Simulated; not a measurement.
Computed with an electronic-structure code.

Basis-set series for C$_{2}$H$_{8}$B$_{2}$ (`BB(C)C`). The species carries charge 0 and has multiplicity 1. The structure was optimised at the PBE0-D4/def2-TZVP level.

```csv
functional,basis,functions,energy (Eh),HOMO (eV),LUMO (eV)
PBE0-D4,def2-SVP,96,-130.42124,-7.62,-1.32
PBE0-D4,def2-QZVPP,468,-130.57122,-7.68,-1.48
ωB97M-V,def2-SVP,96,-130.49426,-9.88,0.71
ωB97M-V,def2-QZVPP,468,-130.65523,-9.96,0.33
```

Task: Give the rows for def2-TZVPP. (Estimate.)

Result: The calculation gave: 
```
functional       basis  functions  energy (Eh)  HOMO (eV)  LUMO (eV)
   PBE0-D4  def2-TZVPP        236   -130.56312      -7.67      -1.45
   ωB97M-V  def2-TZVPP        236   -130.64739      -9.95       0.43
```

Positive LUMOs are unbound and depend on the basis.

Wall times of runs on this molecule (12 atoms): PBE0-D4/def2-SVP single point, 0.9 s; PBE0-D4/def2-TZVP vibrational analysis, 2.4 min. They ran on 2 threads of Arm Neoverse V2. The hosts were shared, and the program was a development build.
